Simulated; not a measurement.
Born–Oppenheimer molecular dynamics of BClH$_{5}$OP (9 atoms, charge 0, multiplicity 1). It starts at the highest image of a converged band. Of that band: Neighbouring images differ by up to 1.4 eV, so the band resolves the path poorly. A vibrational analysis at the climbing image gives one clearly imaginary mode, 1139i cm⁻¹: a first-order saddle point.

All numbers below come from an electronic-structure code, RKS revPBE-D4/6-31G*.

```yaml
ensemble: NVE (velocity Verlet)
time_step: 0.5 fs
steps_asked: 200
starting_velocities_drawn_for: 100 K
seed: 10292
```

Frames 0.5 fs apart, positions in Å.

Velocities at 50 fs (Å/ps):

```
B -8.95 -25.25 -4.46
O -4.29 -18.78 -2.61
H 32.36 4.18 9.05
Cl 0.98 -0.77 -0.15
H -10.07 -39.57 -17.20
P 4.34 17.52 0.46
H 6.35 13.87 34.35
H -23.88 16.63 21.15
H -8.44 62.47 33.09
```

```xyz
9
Properties=species:S:1:pos:R:3 time_fs=50 energy_less_start_eV=-1.731 T=2013
B 0.091 -0.374 0.210
O -0.172 -0.687 1.527
H -1.070 -0.339 1.777
Cl 1.784 -0.526 -0.357
H -0.728 0.088 -0.536
P 0.652 2.868 1.099
H 1.674 1.855 1.018
H -0.146 2.258 0.065
H 0.009 2.057 2.110
9
Properties=species:S:1:pos:R:3 time_fs=50.5 energy_less_start_eV=-1.737 T=2019
B 0.086 -0.386 0.208
O -0.174 -0.696 1.526
H -1.053 -0.337 1.781
Cl 1.784 -0.527 -0.357
H -0.733 0.068 -0.544
P 0.655 2.877 1.099
H 1.677 1.862 1.034
H -0.158 2.267 0.075
H 0.005 2.089 2.127
9
Properties=species:S:1:pos:R:3 time_fs=51 energy_less_start_eV=-1.734 T=2016
B 0.082 -0.399 0.205
O -0.176 -0.705 1.524
H -1.036 -0.336 1.785
Cl 1.785 -0.527 -0.357
H -0.738 0.048 -0.553
P 0.657 2.885 1.099
H 1.680 1.870 1.051
H -0.169 2.275 0.086
H 0.000 2.121 2.143
9
Properties=species:S:1:pos:R:3 time_fs=51.5 energy_less_start_eV=-1.722 T=2004
B 0.077 -0.411 0.204
O -0.178 -0.715 1.523
H -1.020 -0.336 1.789
Cl 1.785 -0.528 -0.357
H -0.744 0.027 -0.562
P 0.659 2.894 1.099
H 1.683 1.879 1.067
H -0.180 2.284 0.097
H -0.004 2.154 2.159
9
Properties=species:S:1:pos:R:3 time_fs=52 energy_less_start_eV=-1.707 T=1987
B 0.073 -0.424 0.202
O -0.180 -0.724 1.521
H -1.006 -0.335 1.793
Cl 1.786 -0.528 -0.357
H -0.749 0.006 -0.571
P 0.661 2.903 1.100
H 1.685 1.888 1.082
H -0.190 2.292 0.107
H -0.008 2.188 2.175
9
Properties=species:S:1:pos:R:3 time_fs=52.5 energy_less_start_eV=-1.692 T=1971
B 0.069 -0.436 0.200
O -0.182 -0.733 1.519
H -0.995 -0.334 1.798
Cl 1.786 -0.528 -0.357
H -0.754 -0.016 -0.580
P 0.663 2.912 1.100
H 1.687 1.897 1.097
H -0.200 2.301 0.118
H -0.013 2.223 2.190
9
Properties=species:S:1:pos:R:3 time_fs=53 energy_less_start_eV=-1.683 T=1961
B 0.065 -0.449 0.199
O -0.183 -0.743 1.517
H -0.987 -0.332 1.804
Cl 1.786 -0.529 -0.357
H -0.759 -0.038 -0.589
P 0.665 2.920 1.101
H 1.688 1.907 1.111
H -0.209 2.309 0.130
H -0.017 2.258 2.205
9
Properties=species:S:1:pos:R:3 time_fs=53.5 energy_less_start_eV=-1.679 T=1956
B 0.061 -0.461 0.197
O -0.184 -0.752 1.515
H -0.984 -0.329 1.811
Cl 1.786 -0.529 -0.357
H -0.764 -0.060 -0.597
P 0.667 2.929 1.101
H 1.689 1.917 1.125
H -0.217 2.317 0.141
H -0.021 2.294 2.219
9
Properties=species:S:1:pos:R:3 time_fs=54 energy_less_start_eV=-1.677 T=1954
B 0.058 -0.473 0.196
O -0.185 -0.762 1.513
H -0.983 -0.325 1.818
Cl 1.787 -0.530 -0.357
H -0.769 -0.083 -0.605
P 0.670 2.938 1.101
H 1.690 1.927 1.138
H -0.224 2.325 0.152
H -0.024 2.330 2.232
9
Properties=species:S:1:pos:R:3 time_fs=54.5 energy_less_start_eV=-1.673 T=1949
B 0.054 -0.485 0.194
O -0.186 -0.771 1.511
H -0.985 -0.321 1.826
Cl 1.787 -0.531 -0.357
H -0.774 -0.107 -0.612
P 0.672 2.946 1.102
H 1.689 1.937 1.150
H -0.231 2.332 0.163
H -0.027 2.368 2.245
9
Properties=species:S:1:pos:R:3 time_fs=55 energy_less_start_eV=-1.664 T=1939
B 0.050 -0.497 0.193
O -0.187 -0.781 1.508
H -0.989 -0.318 1.834
Cl 1.787 -0.531 -0.357
H -0.778 -0.130 -0.619
P 0.674 2.955 1.103
H 1.688 1.946 1.161
H -0.237 2.338 0.174
H -0.030 2.405 2.257
9
Properties=species:S:1:pos:R:3 time_fs=55.5 energy_less_start_eV=-1.649 T=1923
B 0.047 -0.509 0.191
O -0.188 -0.790 1.506
H -0.992 -0.316 1.841
Cl 1.787 -0.532 -0.357
H -0.782 -0.154 -0.625
P 0.676 2.964 1.103
H 1.687 1.956 1.173
H -0.242 2.344 0.186
H -0.032 2.444 2.269
```

Of the whole run (100 fs, mean temperature of the second half 1936 K): The conserved energy stayed within 0.11 meV per atom of its start (net change 0.02 meV per atom), so the integration is sound. The kinetic energy rose, since the run started high on the potential surface and went downhill. It ends in pieces (BClH2O + H3P), so much of that is their flight and rotation, not heat. A run of 0.1 ps of so small a system gives no equilibrium averages. The orbitals stay closed-shell, which can raise the energy where a bond breaks towards radicals; this wasn't checked here.

Time of the run: 9.2 min on 1 thread of Arm Neoverse V1 (shared host), peak memory 0.12 GiB.
